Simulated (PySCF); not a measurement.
Some computed properties have been withheld. Give your best values.

Cu(AsMe3)(OH), C3H10AsCuO (singlet state).
SMILES: `C[As](C)(C)->[Cu][OH]`

```csv
property,level,value
"rotational constants A, B, C",PBE0-D3(BJ)/def2-SVP,?
dipole moment,CAM-B3LYP/def2-SVPD,7.82 D
HOMO energy,CAM-B3LYP/def2-SVPD,-7.40 eV
LUMO energy,CAM-B3LYP/def2-SVPD,?
lowest singlet excitation,TDDFT CAM-B3LYP/def2-SVPD,?
lowest triplet excitation (Tamm–Dancoff),TDA CAM-B3LYP/def2-SVPD,4.41 eV
static isotropic polarisability,CAM-B3LYP/def2-SVPD,?
electronic spatial extent ⟨r²⟩ about the centre of nuclear charge,CAM-B3LYP/def2-SVPD,?
13C chemical shifts (computed TMS as zero) by class,GIAO B3LYP/pcSseg-1 (pcSseg-2 on Cu),?
1H chemical shifts (computed TMS as zero) by class,GIAO B3LYP/pcSseg-1 (pcSseg-2 on Cu),?
largest of the computed one-bond spin–spin couplings (means over like bonds),"PBE/pcJ-1 (pcSseg-1 on As, pcSseg-1 on Cu), spin–dipole term left out","13C–1H +129.4 (×9), 17O–1H -52.8 Hz"
core binding energies,"ΔSCF SCAN, pcX-2 on the ionised atom (unc-x2c-TZVPall on a metal), pcseg-1 elsewhere, spin-free X2C, 2p3/2 from a spin–orbit splitting computed afterwards within the 2p shell","C1s 290.8 (×3), O1s 535.2, Cu2p3/2 937.3 eV"
```

Electronic properties: PySCF, gas phase, density fitting. Isolated species at its PBE0-D3(BJ)/def2-SVP geometry, gas phase. Metal 2p energies of this one-determinant scheme are less reliable than its 1s energies. Relativistic effects, spin–orbit coupling among them, are left out (core-ionisation runs apart) although an element past zinc is present. Atoms bound to As lack the heavy atom's spin–orbit term in their shielding, so their NMR values are less reliable. NMR classes are plain means over equivalent atoms (diastereotopic ones count apart unless rotation or inversion swaps them), as if these changed places fast; in this geometry the members of some classes differ.

Problem. Give the static isotropic polarisability.

Solution. 96.0 au.

Problem. What is the lowest singlet excitation?

Solution. 4.64 eV (267 nm, f = 0.003).

Problem. Give the 1H chemical shifts (computed TMS as zero) by class.

Solution. 1.09 (9 H), -0.19 (1 H) ppm.

Problem. Give the rotational constants A, B, C.

Solution. 3.295, 0.880, 0.879 GHz.

Problem. Give the electronic spatial extent ⟨r²⟩ about the centre of nuclear charge.

Solution. 1437 bohr².

Problem. Give the 13C chemical shifts (computed TMS as zero) by class.

Solution. 15.3 (3 C) ppm.

Problem. Give the LUMO energy.

Solution. 0.48 eV.

No computed singlet falls in the visible range (750 to 380 nm, 1.65 to 3.26 eV); S1 lies 1.38 eV above its blue end. With B = h/(8π²I), that is 505.379 GHz u Å² over I, the principal moments of inertia are 153.4, 574.3 and 575.2 u Å² (most abundant isotopes); the inertial defect Ic − Ia − Ib is -152.5 u Å² (zero for a rigid planar frame, negative otherwise). The dipole matches unit charges of opposite sign 1.63 Å apart (1 e·Å = 4.8032 D). The vertical singlet–triplet gap S1 − T1 is 0.23 eV (TDDFT singlet less Tamm–Dancoff triplet; S1: HOMO→LUMO, weight 0.81; T1: HOMO−1→LUMO, weight 0.71).

Timing: 5 timed runs behind this (inputs of 16 atoms) took 42 s to 1.9 min of wall time each (median 84 s), on one thread of Intel Xeon Platinum 8375C. Among them: B3LYP/pcSseg-1 Cu:pcSseg-2 NMR shielding, 42 s; TDDFT CAM-B3LYP/def2-SVPD, 93 s; PBE0-D3(BJ)/def2-SVP geometry optimisation, 1.9 min. The times give a sense of scale, and aren't a controlled comparison. The hosts were shared, so the times are rough.
